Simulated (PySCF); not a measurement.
**Energy profile**

The step: SiHCl ([SiH][Cl]) + CH₄O ([CH3][OH]) → CH₅ClOSi ([CH3][O][SiH2][Cl]); bonds formed: Si1–H3; dative contacts that become bonds: Si1–O4; bonds broken: H3–O4 (atoms numbered as in the saddle structure below).

```csv
atom,x (Å),y (Å),z (Å)
Si1,-1.1179,-0.4460,-1.1750
Cl2,0.5623,-1.4760,-1.8506
H3,-0.8804,1.1179,-0.7303
O4,-0.5551,0.4783,0.3010
C5,0.7416,0.4767,0.8983
H6,-1.9448,-1.5664,-0.6168
H7,1.5235,0.5763,0.1426
H8,0.8774,-0.4675,1.4286
H9,0.7935,1.3066,1.6022
```

Electronic energies by CCSD(T) at an estimated basis limit (MP2 extrapolated from triple and quadruple zeta, plus CCSD(T) − MP2 in triple zeta), on PBE0-D4/def2-TZVP structures; CH₅ClOSi, singlet; no counterpoise correction. Program: PySCF 2.14 with density fitting (its default auxiliary sets; JK sets also for MP2 and CCSD(T)). Basis: def2-TZVPP and def2-QZVPP. Cores are frozen in the correlated methods. Extrapolation: Hartree–Fock as exp(−7.88 √X), correlation as X^−2.97.

Question: Give the profile in kJ/mol, counted from the separated reactants. (To be estimated.)

Answer: By the calculation:
```json
{"point": "separated: SiHCl (linked as [SiH][Cl]; Si1, Cl2, H6; singlet) + CH₄O (linked as [CH3][OH]; H3, O4, C5, H7, H8, H9; singlet)", "kJ/mol": "0.0"}
{"point": "start structure", "kJ/mol": "-82.5"}
{"point": "saddle", "kJ/mol": "34.9"}
{"point": "end structure", "kJ/mol": "-300.9"}
```

No T1 diagnostic of these runs exceeds 0.014. The restricted Hartree–Fock reference is unstable towards an unrestricted one at one or more of these structures.

Losses and insertions of silylenes and their heavier kin drive the gas-phase chemistry of silicon and germanium vapour deposition.

For scale, one of the runs: CCSD(T)/def2-TZVPP, 216 basis functions, launched by `OMP_NUM_THREADS=4 python run.py`. The run took 2.5 min on 4 CPU threads of an AMD EPYC 9R45 (shared host), with 3.2 GiB of host memory at its peak.
